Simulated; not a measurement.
Species: W3+. Configuration: [Xe] 4f14 5d3. All-electron calculation, Dirac Kohn-Sham, LDA (Slater exchange, Perdew-Wang correlation), spin-unpolarised, spherical densities, finite nucleus; open shells fill j = l - 1/2 first; Fermi nuclear charge, rms radius 5.3658 fm. Program: a radial shooting solver on a logarithmic mesh with Libxc functionals.

Unscreened Slater integrals over Kohn-Sham orbitals (eV). Large and small components are both included. Empty in this configuration: 5d5/2.

| integral | value |
|---|---|
| F0(5d3/2,5d3/2) | 14.177 |
| F2(5d3/2,5d3/2) | 7.4006 |
| F0(5d3/2,4f7/2) | 18.220 |
| F2(5d3/2,4f7/2) | 4.3354 |
| G3(5d3/2,4f7/2) | 1.4876 |
| G5(5d3/2,4f7/2) | 1.1546 |
| F0(5d3/2,4f5/2) | 18.249 |
| F2(5d3/2,4f5/2) | 4.2709 |
| G1(5d3/2,4f5/2) | 1.6607 |
| G3(5d3/2,4f5/2) | 1.4420 |
| F0(5d3/2,5p3/2) | 16.116 |
| F2(5d3/2,5p3/2) | 8.0005 |
| G1(5d3/2,5p3/2) | 9.7006 |
| G3(5d3/2,5p3/2) | 5.9804 |
| F0(5d3/2,5d5/2) | 13.990 |
| F2(5d3/2,5d5/2) | 7.3020 |
| G2(5d3/2,5d5/2) | 7.2956 |
| G4(5d3/2,5d5/2) | 4.8236 |
| F0(4f7/2,4f7/2) | 41.102 |
| F2(4f7/2,4f7/2) | 19.820 |
| F4(4f7/2,4f7/2) | 12.493 |
| F6(4f7/2,4f7/2) | 9.0043 |
| F0(4f7/2,4f5/2) | 41.413 |
| F2(4f7/2,4f5/2) | 19.975 |
| F4(4f7/2,4f5/2) | 12.592 |
| G2(4f7/2,4f5/2) | 19.898 |
| G4(4f7/2,4f5/2) | 12.546 |
| G6(4f7/2,4f5/2) | 9.0436 |
| F0(4f7/2,5p3/2) | 23.687 |
| F2(4f7/2,5p3/2) | 7.4705 |
| G2(4f7/2,5p3/2) | 3.2548 |
| G4(4f7/2,5p3/2) | 2.6326 |
| F0(4f7/2,5d5/2) | 17.786 |
| F2(4f7/2,5d5/2) | 4.1124 |
| F4(4f7/2,5d5/2) | 1.9310 |
| G1(4f7/2,5d5/2) | 1.5854 |
| G3(4f7/2,5d5/2) | 1.3795 |
| G5(4f7/2,5d5/2) | 1.0742 |
| F0(4f5/2,4f5/2) | 41.731 |
| F2(4f5/2,4f5/2) | 20.137 |
| F4(4f5/2,4f5/2) | 12.696 |
| F0(4f5/2,5p3/2) | 23.745 |
| F2(4f5/2,5p3/2) | 7.3881 |
| G2(4f5/2,5p3/2) | 3.1516 |
| G4(4f5/2,5p3/2) | 2.5619 |
| F0(4f5/2,5d5/2) | 17.813 |
| F2(4f5/2,5d5/2) | 4.0502 |
| F4(4f5/2,5d5/2) | 1.8887 |
| G1(4f5/2,5d5/2) | 1.5185 |
| G3(4f5/2,5d5/2) | 1.3339 |
| G5(4f5/2,5d5/2) | 1.0414 |
| F0(5p3/2,5p3/2) | 19.322 |
| F2(5p3/2,5p3/2) | 10.411 |
| F0(5p3/2,5d5/2) | 15.827 |
| F2(5p3/2,5d5/2) | 7.7560 |
| G1(5p3/2,5d5/2) | 9.2570 |
| G3(5p3/2,5d5/2) | 5.7089 |
| F0(5d5/2,5d5/2) | 13.811 |
| F2(5d5/2,5d5/2) | 7.2163 |
| F4(5d5/2,5d5/2) | 4.7709 |

Time and hardware: the run behind this needed 0.23 s of wall time on one thread of Arm Neoverse N1. The host was shared with other jobs.
